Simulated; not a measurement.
Program: an electronic-structure code. Geometries: PBE0-D4/def2-TZVP. ΔE: electronic, gas phase. CCSD(T)/CBS adds triple-zeta CCSD(T) − MP2 to the extrapolated MP2 energy (def2 sets, frozen cores). DFT in def2-TZVPP. B3LYP here is the variant with VWN-RPA as its local correlation; programs differ in this. For Ga, Se outer-core shells are correlated without core-valence functions, which leaves a few kJ/mol of doubt a bond. Scalar relativity is left out up to krypton. Each species was taken in one conformer, which may not be the lowest. Close contacts that the SMILES don't draw, and that count in the energies: Ga···O 2.18 Å in `C=C(O)[Se][GaH2]`; Ga···O 2.10 Å in `[CH3][Al]([OH])[Se][GaH2]`.

Consider the redistribution: `[CH3][Al]([OH])[AlH2]` + `C=C(O)[Se][GaH2]` → `[CH3][Al]([OH])[Se][GaH2]` + `C=[C](O)[AlH2]`.

CCSD(T)/CBS gives -207.6 kJ/mol.

Problem. Another level gave -199.7 kJ/mol. Which?
A. PBE/def2-TZVPP
B. B2PLYP/def2-TZVPP
C. B3LYP/def2-TZVPP
D. MP2/def2-TZVPP

Solution. C. B3LYP -199.7, MP2/def2-TZVPP -210.9, B2PLYP -205.1, PBE -187.6 kJ/mol.

Largest T1 diagnostic among the species: 0.013.

From PBE to PBE0 (25 % exact exchange), in def2-TZVPP and without D4, ΔE moves by −10.6 kJ/mol. In def2-TZVPP, CCSD(T) changes the Hartree–Fock value by +14.0 kJ/mol (the triples alone add +0.6 kJ/mol) and MP2 changes it by +5.2 kJ/mol.

CCSD(T)/CBS has its own doubt, a few kJ/mol and more with outer-core shells, so smaller differences from it don't rank the levels.

Wall times of runs on species here (9 to 11 atoms): PBE0-D4/def2-TZVPP single point (4 runs), 2.4 to 8.5 s each on 2 threads, plus one NVIDIA H100 GPU for one of the runs; PBE0-D4/def2-TZVP vibrational analysis (3 runs), 1.8 to 3.2 min each on 2 threads, plus one NVIDIA H100 GPU for one of the runs. They ran on various AMD EPYC and Arm Neoverse processors. The hosts and some GPUs were shared, and the program was a development build.
